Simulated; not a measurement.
The numbers below are computed, except where a source is named.
Species: Fm I. Configuration: [Rn] 5f11.5 6d0.5 7s2 (fractional occupations, a model configuration).

Level of theory: Dirac Kohn-Sham, PBE, spin-unpolarised, spherical densities, point nucleus; open shells are shared between the two j in proportion to 2j + 1 (a radial shooting solver on a logarithmic mesh with Libxc functionals).

Energy parts (eV):
| part | energy |
|---|---|
| total | -950305.85 |
| kinetic | 1232641.74 |
| electron-nucleus | -2517431.03 |
| Hartree | 349761.53 |
| exchange-correlation | -15278.09 |

Orbitals (lengths in bohr, moments of r in powers of bohr; <r^-3> diverges for s and p1/2):
| orbital | occ. | eigenvalue (eV) | <r^2> | <r^-3> | <r> | <r^4> | small-component weight |
|---|---|---|---|---|---|---|---|
| 1s1/2 | 2 | -142570.0 | 0.0002039 | - | 0.01196 | 1.230e-07 | 1.56e-01 |
| 2s1/2 | 2 | -27508.10 | 0.002964 | - | 0.04936 | 0.00001595 | 3.74e-02 |
| 2p1/2 | 2 | -26576.14 | 0.002003 | - | 0.03949 | 8.893e-06 | 3.75e-02 |
| 2p3/2 | 4 | -20719.77 | 0.003160 | 48050 | 0.05089 | 0.00001968 | 3.05e-02 |
| 3s1/2 | 2 | -7122.849 | 0.01928 | - | 0.1292 | 0.0005674 | 1.30e-02 |
| 3p1/2 | 2 | -6702.746 | 0.01718 | - | 0.1208 | 0.0004744 | 1.29e-02 |
| 3p3/2 | 4 | -5323.740 | 0.02321 | 12370 | 0.1412 | 0.0008439 | 1.08e-02 |
| 3d3/2 | 4 | -4688.305 | 0.01723 | 2220 | 0.1211 | 0.0005222 | 1.07e-02 |
| 3d5/2 | 6 | -4423.930 | 0.01880 | 1619 | 0.1270 | 0.0006115 | 1.03e-02 |
| 4s1/2 | 2 | -1900.284 | 0.08791 | - | 0.2788 | 0.01106 | 4.86e-03 |
| 4p1/2 | 2 | -1707.138 | 0.08686 | - | 0.2759 | 0.01105 | 4.75e-03 |
| 4p3/2 | 4 | -1332.776 | 0.1126 | 3419 | 0.3148 | 0.01838 | 3.95e-03 |
| 4d3/2 | 4 | -1035.086 | 0.1096 | 586.4 | 0.3084 | 0.01837 | 3.74e-03 |
| 4d5/2 | 6 | -968.7741 | 0.1174 | 414.8 | 0.3195 | 0.02099 | 3.55e-03 |
| 4f5/2 | 6 | -576.5132 | 0.1062 | 107.6 | 0.3022 | 0.01954 | 3.21e-03 |
| 4f7/2 | 8 | -558.0959 | 0.1098 | 99.48 | 0.3075 | 0.02081 | 3.13e-03 |
| 5s1/2 | 2 | -437.7980 | 0.3593 | - | 0.5667 | 0.1803 | 1.69e-03 |
| 5p1/2 | 2 | -358.4750 | 0.3834 | - | 0.5841 | 0.2088 | 1.58e-03 |
| 5p3/2 | 4 | -261.5408 | 0.4975 | 879.4 | 0.6656 | 0.3524 | 1.28e-03 |
| 5d3/2 | 4 | -147.2411 | 0.6013 | 129.4 | 0.7275 | 0.5425 | 1.06e-03 |
| 5d5/2 | 6 | -132.9239 | 0.6481 | 89.71 | 0.7553 | 0.6324 | 9.93e-04 |
| 6s1/2 | 2 | -61.8948 | 1.744 | - | 1.248 | 4.401 | 4.10e-04 |
| 6p1/2 | 2 | -38.3179 | 2.186 | - | 1.392 | 7.215 | 3.26e-04 |
| 6p3/2 | 4 | -23.3409 | 3.185 | 124.1 | 1.677 | 15.78 | 2.22e-04 |
| 5f5/2 | 4.92857 | -8.3575 | 1.445 | 12.41 | 1.081 | 4.853 | 5.32e-04 |
| 5f7/2 | 6.57143 | -6.3488 | 1.579 | 11.03 | 1.124 | 6.162 | 5.02e-04 |
| 7s1/2 | 2 | -4.5502 | 15.76 | - | 3.719 | 399.8 | 4.02e-05 |
| 6d3/2 | 0.2 | -1.4360 | 13.99 | 5.074 | 3.320 | 475.1 | 5.89e-05 |
| 6d5/2 | 0.3 | -0.9372 | 18.73 | 2.813 | 3.810 | 891.5 | 4.50e-05 |

The highest occupied level is 6d5/2 at -0.937 eV. The density falls to 0.001 e/bohr^3 at r = 5.07 bohr. Summed over all electrons, <r^2> = 91.63 bohr^2, which gives a Langevin (diamagnetic) susceptibility term of -72.6 x 10^-6 cm^3/mol.

Cost: the calculation behind this took 0.28 s on one thread (processor not recorded).
